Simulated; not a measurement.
Reactions of `C#[C][Al]([CH3])[F]`.

Program: an electronic-structure code. Geometries: PBE0-D4/def2-TZVP. ΔE: electronic, gas phase. CCSD(T)/CBS is the MP2 limit (def2-TZVPP, def2-QZVPP) plus CCSD(T) − MP2 in def2-TZVPP, frozen cores. This one scheme is used for every species. Functionals use def2-TZVPP. def2 core potentials past Kr. For I, Li, Sn outer-core shells are correlated without core-valence functions, which leaves a few kJ/mol of doubt a bond. One conformer a species, not always the lowest.

| reaction | RPA@PBE/def2-TZVPP (kcal/mol) | revPBE-D4 (kcal/mol) | MP2/CBS(def2) (kcal/mol) |
| --- | --- | --- | --- |
| `C#[C][Al]([CH3])[F]` + HI → `[CH3][Al]([F])[I]` + `C#C` | -18.7 | -20.8 | -24.3 |
| `C#[C][Al]([CH3])[F]` + `[F][SnH2][SH]` → `[CH3][SnH]([F])[SH]` + `C#[C][AlH][F]` | 1.4 | 2.8 | 0.5 |
| `C#[C][Al]([CH3])[F]` + CH₄ → `[CH3][Al]([CH3])[F]` + `C#C` | 17.3 | 15.9 | 16.8 |
| `C#[C][Al]([CH3])[F]` + `[Li][OH]` → `[Li][O]C` + `C#[C][AlH][F]` | 21.6 | 22.9 | 27.4 |
| `C#[C][Al]([CH3])[F]` + CH₄ → `C#[C][Al]([CH3])[CH3]` + H–F | 46.6 | 44.5 | 46.9 |
| `C#[C][Al]([CH3])[F]` + H–F → `[CH3][Al]([F])[F]` + `C#C` | -28.4 | -27.8 | -29.5 |

Q: Give the CCSD(T)/CBS values in the same order. (Best estimate.)

A: Computed: -22.5, 1.3, 16.3, 25.6, 46.6, -29.5 kcal/mol.

Largest T1 diagnostic: 0.013, for `C#[C][AlH][F]`.

Wall times of runs on species here (2 to 12 atoms): revPBE-D4/def2-TZVPP single point (14 runs), 0.15 to 2.7 s each; PBE0-D4/def2-TZVP vibrational analysis (14 runs), 1.2 s to 2.8 min each. They ran on 2 to 4 threads of AMD EPYC 7R13 or Arm Neoverse V1 (where recorded). Some hosts were shared, so the times are rough. The program was a development build.
